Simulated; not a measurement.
Compare A (`NCc1ccccc1`) with its isomer B (`N#CC1C=CCCC1`).

Gas-phase electronic energies from the program, PBE0-D4/def2-TZVP geometries. CBS: MP2 limit from def2 TZ/QZ plus the TZ coupled-cluster correction, frozen cores. Functionals use def2-TZVPP. B3LYP here is the variant with VWN-RPA as its local correlation; programs differ in this. One conformer a species, not always the lowest.

Which isomer does CCSD(T)/CBS put lower? Give the gap. (Best estimate.)

The program gave: A, by 50.3 kJ/mol.

Give E(B) − E(A) in kJ/mol with CCSD(T)/def2-SVP, B3LYP-D4, MP2/def2-TZVPP, BLYP-D4, CCSD(T)/def2-TZVPP, B3LYP, ωB97M-V. (Estimate.)

The calculation gave: CCSD(T)/def2-SVP 25.3, B3LYP-D4 74.9, MP2/def2-TZVPP 56.6, BLYP-D4 76.3, CCSD(T)/def2-TZVPP 40.7, B3LYP 74.7, ωB97M-V 53.8. None reverses the order clearly.

Largest T1 diagnostic: 0.011.

At CCSD(T), def2-SVP lies −25.0 kJ/mol from the extrapolated value and def2-TZVPP −9.6 kJ/mol. From BLYP to BHLYP (50 % exact exchange), in def2-TZVPP and without D4, E(B) − E(A) moves by −7.9 kJ/mol.

Wall times of runs on species here (17 atoms): BLYP-D4/def2-TZVPP single point (2 runs), 2 to 4 s each; PBE0-D4/def2-TZVP relaxation (2 runs), 16 to 33 s each. They ran on one NVIDIA H100 GPU, with 2 threads of AMD EPYC 7R13. The hosts and some GPUs were shared, so the times are rough. The program was a development build.
